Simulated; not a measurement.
Values are calculated unless marked as measured or tabulated.
Species: the silver ion Ag+. Configuration: [Kr] 4d10.

Level of theory: Dirac Kohn-Sham, PBE, spin-unpolarised, spherical densities, finite nucleus; Fermi nuclear charge, rms radius 4.5454 fm (a radial shooting solver on a logarithmic mesh with Libxc functionals).

Energy parts (hartree):
| part | energy |
|---|---|
| total | -5316.84554 |
| kinetic | 5563.98339 |
| electron-nucleus | -12880.41429 |
| Hartree | 2148.85680 |
| exchange-correlation | -149.27144 |

Orbitals (lengths in bohr, moments of r in powers of bohr):
| orbital | occ. | eigenvalue (hartree) | <r> |
|---|---|---|---|
| 1s1/2 | 2 | -930.5849 | 0.03111 |
| 2s1/2 | 2 | -137.2333 | 0.1345 |
| 2p1/2 | 2 | -127.5521 | 0.1141 |
| 2p3/2 | 4 | -121.1089 | 0.1192 |
| 3s1/2 | 2 | -25.40377 | 0.3683 |
| 3p1/2 | 2 | -21.55217 | 0.3600 |
| 3p3/2 | 4 | -20.41512 | 0.3709 |
| 3d3/2 | 4 | -13.59680 | 0.3437 |
| 3d5/2 | 6 | -13.36784 | 0.3472 |
| 4s1/2 | 2 | -3.79298 | 0.9127 |
| 4p1/2 | 2 | -2.58316 | 0.9803 |
| 4p3/2 | 4 | -2.39672 | 1.012 |
| 4d3/2 | 4 | -0.58729 | 1.374 |
| 4d5/2 | 6 | -0.56647 | 1.396 |

The highest occupied level is 4d5/2 at -15.415 eV. The density falls to 0.001 e/bohr^3 at r = 3.59 bohr. The electron density at the nucleus is 1.457e+05 e/bohr^3. Summed over all electrons, <r^2> = 35.23 bohr^2, which gives a Langevin (diamagnetic) susceptibility term of -27.9 x 10^-6 cm^3/mol.

Cost: the run behind this took 0.15 s (wall time) on one thread (processor not recorded).
